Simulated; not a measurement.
Nudged elastic band run: BCl$_{2}$GeH$_{4}$NSe

Input:

```yaml
crystal:
  periodic: [false, false, false]
  atoms:
    - { symbol: "N", position_ang: [-0.435391, -0.426925, 1.833036] }
    - { symbol: Ge, position_ang: [-0.055323, -1.291949, 0.27776] }
    - { symbol: Se, position_ang: [1.45665, -0.156172, -1.212347] }
    - { symbol: B, position_ang: [0.421276, 1.417087, -1.596957] }
    - { symbol: Cl, position_ang: [-1.177571, 1.734311, -0.912568] }
    - { symbol: Cl, position_ang: [1.087509, 2.617296, -2.68819] }
    - { symbol: H, position_ang: [0.358496, -0.285384, 2.452418] }
    - { symbol: H, position_ang: [-0.922587, 0.457505, 1.71123] }
    - { symbol: H, position_ang: [-1.36342, -1.540101, -0.480663] }
    - { symbol: H, position_ang: [0.71366, -2.576668, 0.619079] }
basis:
  gaussian: { orbitals: def2-SVP }
hamiltonian:
  xc: pbe0
neb:
  order_check: false
  images: 7
  f_tol: 0.03
  max_iterations: 20
  final_atoms:
    - { symbol: "N", position_ang: [-0.44587448, -0.4738817, 1.88479235] }
    - { symbol: Ge, position_ang: [-0.05770418, -1.26329726, 0.28467416] }
    - { symbol: Se, position_ang: [1.48822131, -0.10191844, -1.1503342] }
    - { symbol: B, position_ang: [0.42822947, 1.42347711, -1.65837896] }
    - { symbol: Cl, position_ang: [1.14098024, 2.61148413, -2.73505154] }
    - { symbol: Cl, position_ang: [-1.20002056, 1.73568873, -1.05085933] }
    - { symbol: H, position_ang: [0.34552779, -0.34984427, 2.51380108] }
    - { symbol: H, position_ang: [-0.95819768, 0.4038171, 1.82134173] }
    - { symbol: H, position_ang: [-1.36402003, -1.47342442, -0.48595686] }
    - { symbol: H, position_ang: [0.70615714, -2.56310099, 0.57876956] }
  initial_path:
    images:
      - { positions_ang: [[-0.435391, -0.426925, 1.833036], [-0.055323, -1.291949, 0.27776], [1.45665, -0.156172, -1.212347], [0.421276, 1.417087, -1.596957], [-1.177571, 1.734311, -0.912568], [1.087509, 2.617296, -2.68819], [0.358496, -0.285384, 2.452418], [-0.922587, 0.457505, 1.71123], [-1.36342, -1.540101, -0.480663], [0.71366, -2.576668, 0.619079]] }
      - { positions_ang: [[-0.45412091, -0.40872114, 1.79043837], [-0.01334011, -1.2713836, 0.24917287], [1.53933679, -0.09801647, -1.12219023], [0.45674748, 1.43491139, -1.54562268], [-0.83722141, 2.03157469, -0.76053344], [0.7166387, 2.30174591, -2.76468609], [0.30790173, -0.31722651, 2.45412908], [-1.06781828, 0.36256763, 1.64358698], [-1.27672711, -1.51215731, -0.56472591], [0.71190212, -2.5742946, 0.62322905]] }
      - { positions_ang: [[-0.47285082, -0.39051728, 1.74784074], [0.02864278, -1.25081819, 0.22058575], [1.62202357, -0.03986093, -1.03203347], [0.49221896, 1.45273578, -1.49428837], [-0.49687181, 2.32883838, -0.60849887], [0.34576839, 1.98619582, -2.84118217], [0.25730747, -0.34906902, 2.45584016], [-1.21304956, 0.26763027, 1.57594396], [-1.19003422, -1.48421362, -0.64878883], [0.71014424, -2.5719212, 0.6273791]] }
      - { positions_ang: [[-0.49158073, -0.37231342, 1.7052431], [0.07062567, -1.23025279, 0.19199862], [1.70471036, 0.0182946, -0.9418767], [0.52769044, 1.47056016, -1.44295405], [-0.15652222, 2.62610207, -0.45646431], [-0.02510191, 1.67064573, -2.91767826], [0.2067132, -0.38091153, 2.45755124], [-1.35828084, 0.1726929, 1.50830094], [-1.10334133, -1.45626993, -0.73285174], [0.70838636, -2.5695478, 0.63152915]] }
      - { positions_ang: [[-0.51031064, -0.35410956, 1.66264547], [0.11260856, -1.20968738, 0.1634115], [1.78739715, 0.07645014, -0.85171993], [0.56316192, 1.48838455, -1.39161974], [0.18382737, 2.92336576, -0.30442974], [-0.39597221, 1.35509563, -2.99417435], [0.15611894, -0.41275403, 2.45926233], [-1.50351212, 0.07775554, 1.44065793], [-1.01664844, -1.42832624, -0.81691466], [0.70662849, -2.5671744, 0.6356792]] }
      - { positions_ang: [[-0.4942016, -0.3840526, 1.71818219], [0.07003038, -1.22308985, 0.19372716], [1.71260319, 0.03185799, -0.9263735], [0.5294288, 1.47215769, -1.45830954], [0.42311559, 2.84539535, -0.91208519], [-0.5969843, 1.45024391, -2.50834559], [0.20347115, -0.39702659, 2.47289701], [-1.36718351, 0.15927093, 1.53582888], [-1.10349134, -1.43960078, -0.73417521], [0.70651065, -2.56615605, 0.62145179]] }
      - { positions_ang: [[-0.47809256, -0.41399563, 1.77371891], [0.02745219, -1.23649232, 0.22404283], [1.63780923, -0.01273415, -1.00102706], [0.49569569, 1.45593083, -1.52499935], [0.66240381, 2.76742494, -1.51974064], [-0.79799639, 1.54539218, -2.02251684], [0.25082336, -0.38129915, 2.4865317], [-1.2308549, 0.24078632, 1.63099983], [-1.19033424, -1.45087533, -0.65143576], [0.70639281, -2.5651377, 0.60722438]] }
      - { positions_ang: [[-0.46198352, -0.44393866, 1.82925563], [-0.01512599, -1.24989479, 0.25435849], [1.56301527, -0.05732629, -1.07568063], [0.46196258, 1.43970397, -1.59168916], [0.90169202, 2.68945454, -2.12739609], [-0.99900847, 1.64054045, -1.53668808], [0.29817557, -0.36557171, 2.50016639], [-1.09452629, 0.32230171, 1.72617078], [-1.27717714, -1.46214987, -0.56869631], [0.70627498, -2.56411935, 0.59299697]] }
      - { positions_ang: [[-0.44587448, -0.4738817, 1.88479235], [-0.05770418, -1.26329726, 0.28467416], [1.48822131, -0.10191844, -1.1503342], [0.42822947, 1.42347711, -1.65837896], [1.14098024, 2.61148413, -2.73505154], [-1.20002056, 1.73568873, -1.05085933], [0.34552779, -0.34984427, 2.51380108], [-0.95819768, 0.4038171, 1.82134173], [-1.36402003, -1.47342442, -0.48595686], [0.70615714, -2.56310099, 0.57876956]] }
```

Command:

```bash
$ dft run input.yaml --threads 2 --pin off --max-ram 3072MiB --backend cpu --events-out ev --progress --plain --runs-dir out
```

Output, in part (warnings, iteration lines):

```
NEB end point (image 0): max|allowed force component| = 1.455e-2 eV/Å (the criterion of neb.relax_end_points is 1.000e-2)
WARN: NEB end point (image 8): max|allowed force component| = 1.232e-1 eV/Å (the criterion of neb.relax_end_points is 1.000e-2). That is over neb.f_tol: it is no minimum, so the barrier can be far off. Relax it first
NEB iter   1: max|band force component| = 3.938e1 eV/Å  barrier→ = 12.9735 eV  barrier← = 12.9658 eV  Δτ_max = 0.2000 Å  (247 SCF iters)
NEB iter   2: max|band force component| = 1.347e1 eV/Å  barrier→ = 3.5080 eV  barrier← = 3.5003 eV  Δτ_max = 0.2000 Å  (240 SCF iters)
NEB iter   3: max|band force component| = 6.380e0 eV/Å  barrier→ = 1.5467 eV  barrier← = 1.5389 eV  Δτ_max = 0.2000 Å  (251 SCF iters)
NEB iter   4: max|band force component| = 2.023e0 eV/Å  barrier→ = 0.5920 eV  barrier← = 0.5843 eV  Δτ_max = 0.1393 Å  (225 SCF iters)
NEB iter   5: max|band force component| = 1.130e0 eV/Å  barrier→ = 0.4516 eV  barrier← = 0.4438 eV  Δτ_max = 0.1091 Å  (215 SCF iters)
NEB iter   6: max|band force component| = 7.166e-1 eV/Å  barrier→ = 0.4066 eV  barrier← = 0.3988 eV  Δτ_max = 0.0645 Å  (218 SCF iters)
NEB iter   7: max|band force component| = 6.265e-1 eV/Å  barrier→ = 0.3906 eV  barrier← = 0.3829 eV  Δτ_max = 0.0458 Å  (220 SCF iters)
NEB iter   8: max|band force component| = 3.959e-1 eV/Å  barrier→ = 0.3870 eV  barrier← = 0.3792 eV  CI = image 4  Δτ_max = 0.0334 Å  (217 SCF iters)
NEB iter   9: max|band force component| = 1.771e-1 eV/Å  barrier→ = 0.3854 eV  barrier← = 0.3777 eV  CI = image 4  Δτ_max = 0.0328 Å  (221 SCF iters)
NEB iter  10: max|band force component| = 1.243e-1 eV/Å  barrier→ = 0.3861 eV  barrier← = 0.3783 eV  CI = image 4  Δτ_max = 0.1991 Å  (207 SCF iters)
NEB iter  11: max|band force component| = 3.526e0 eV/Å  barrier→ = 0.6783 eV  barrier← = 0.6705 eV  CI = image 6  Δτ_max = 0.1001 Å  (213 SCF iters)
NEB iter  12: max|band force component| = 3.455e0 eV/Å  barrier→ = 0.6036 eV  barrier← = 0.5958 eV  CI = image 6  Δτ_max = 0.2000 Å  (212 SCF iters)
NEB iter  13: max|band force component| = 3.208e0 eV/Å  barrier→ = 0.4771 eV  barrier← = 0.4693 eV  CI = image 6  Δτ_max = 0.1996 Å  (210 SCF iters)
NEB iter  14: max|band force component| = 3.052e0 eV/Å  barrier→ = 0.3807 eV  barrier← = 0.3730 eV  CI = image 6  Δτ_max = 0.1993 Å  (212 SCF iters)
NEB iter  15: max|band force component| = 2.995e0 eV/Å  barrier→ = 0.3816 eV  barrier← = 0.3738 eV  CI = image 3  Δτ_max = 0.1982 Å  (213 SCF iters)
NEB iter  16: max|band force component| = 1.219e0 eV/Å  barrier→ = 0.3870 eV  barrier← = 0.3792 eV  CI = image 3  Δτ_max = 0.2000 Å  (214 SCF iters)
NEB iter  17: max|band force component| = 5.218e-1 eV/Å  barrier→ = 0.3863 eV  barrier← = 0.3786 eV  CI = image 3  Δτ_max = 0.1408 Å  (203 SCF iters)
NEB iter  18: max|band force component| = 2.577e-1 eV/Å  barrier→ = 0.3857 eV  barrier← = 0.3780 eV  CI = image 3  Δτ_max = 0.0461 Å  (208 SCF iters)
NEB iter  19: max|band force component| = 1.118e-1 eV/Å  barrier→ = 0.3855 eV  barrier← = 0.3777 eV  CI = image 3  Δτ_max = 0.0387 Å  (209 SCF iters)
NEB iter  20: max|band force component| = 9.723e-2 eV/Å  barrier→ = 0.3853 eV  barrier← = 0.3775 eV  CI = image 3  Δτ_max = 0.0159 Å  (185 SCF iters)
Error: NEB band did not converge after 20 iterations: max|band force component| = 9.72e-2 eV/Å (threshold 3.0e-2); raise `neb.max_iterations` in a new run, which can start from the last band evaluated (`neb.initial_path`, with `crystal.atoms` and `neb.final_atoms` set to its first and last images), …
```

It did not converge within its limit. The band didn't meet its force threshold, so its energies are provisional: the largest band force was still 0.10 eV/Å, and over the last iterations the top stayed at 0.39 eV. The end points aren't both relaxed to the band's threshold either.

Final band (atoms are numbered from 1 in the order of the input):

```tsv
image	path coordinate (Å)	energy (eV)	height of N1 over the plane of its neighbours (Å)
0	0.00	0.00	0.33
1	1.05	0.09	0.33
2	2.09	0.28	0.33
3	3.14	0.39	0.32
4	3.76	0.34	0.33
5	4.39	0.24	0.34
6	5.01	0.13	0.33
7	5.64	0.04	0.34
8	6.26	0.01	0.32
```

Time of the run: 15 min on 2 threads of Arm Neoverse V2 (shared host), peak memory 0.55 GiB.
